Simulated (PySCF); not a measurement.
C3H11PSSi2.
Structure used (GFN2-xTB), in Å, numbered top down from 1:
```xyz
18
C3H11PSSi2 angstrom
C     -3.9157    0.7105    0.8532
C     -3.0694    0.2604   -0.0597
Si    -1.6299   -0.9012    0.2850
P      0.1660    0.0683   -0.6384
Si     1.7922   -0.9233    0.5214
S      3.5604    0.2882    0.4807
C      3.5779    0.8030   -1.2656
H     -3.8420    0.4161    1.8875
H     -4.7211    1.3886    0.6144
H     -3.1893    0.5923   -1.0853
H     -1.4884   -1.1475    1.7248
H     -1.7837   -2.1771   -0.4210
H      0.1280    1.2162    0.1292
H      2.0614   -2.1926   -0.1541
H      1.5791   -1.1203    1.9495
H      2.5997    1.1927   -1.5365
H      4.3302    1.5787   -1.3596
H      3.8358   -0.0467   -1.8903
```

Computed, not measured: PySCF 2.14.0, density-fitted response routines, TDDFT B3LYP/def2-SVPD, vertical, gas phase, core orbitals frozen in the response.

Ground-to-excited transition dipoles (e·a0, same axes as the geometry; the sign carries no meaning), for the states with f of 0.002 or more among the lowest 8:

```tsv
state	E (eV)	μx	μy	μz
S1	4.816	0.394	-0.142	0.005
S3	5.404	0.466	0.047	-0.163
S4	5.502	-0.016	0.080	0.122
S5	5.752	0.259	0.055	-0.139
S6	5.821	-0.065	-0.031	0.141
S7	5.851	-0.193	-0.051	0.011
S8	6.184	-0.675	-0.001	0.178
```

**Question.** Work out the oscillator strengths.

**Answer.** f = (2/3) ΔE |μ|² with ΔE in hartree (27.2114 eV).

| state | \|μ\|² (au) | \|μ\| (D) | f |
| --- | --- | --- | --- |
| S1 | 0.175 | 1.06 | 0.021 |
| S3 | 0.246 | 1.26 | 0.033 |
| S4 | 0.022 | 0.37 | 0.003 |
| S5 | 0.089 | 0.76 | 0.013 |
| S6 | 0.025 | 0.40 | 0.004 |
| S7 | 0.040 | 0.51 | 0.006 |
| S8 | 0.488 | 1.77 | 0.074 |

**Question.** Which bond between heavy atoms lies closest to the direction of the S8 transition dipole?

**Answer.** Si3–P4, at 28° from it; next Si5–S6 and C1–C2 at 37°.

**Question.** What angle do the transition dipoles of S1 and S3 make?

**Answer.** |cos θ| = |μa·μb| / (|μa| |μb|) = 0.85, so θ ≈ 32° (taken between 0 and 90°, since the signs are arbitrary).

**Question.** What peak molar absorption coefficient would the strongest computed level give as a lone Gaussian band 0.3 eV wide at half height?

**Answer.** ε(max) = 2.175×10⁸ f / FWHM, with the width in cm⁻¹. S8: 2.175×10⁸ × 0.0739 / 2420 ≈ 6600 L mol⁻¹ cm⁻¹.

One conformer stands for the species.

Cost: the TDDFT B3LYP/def2-SVPD run behind this (18 atoms in its input) took 98 s on one thread of Arm Neoverse N1, with a peak memory of 0.94 GiB. The host was shared, so the time is rough.
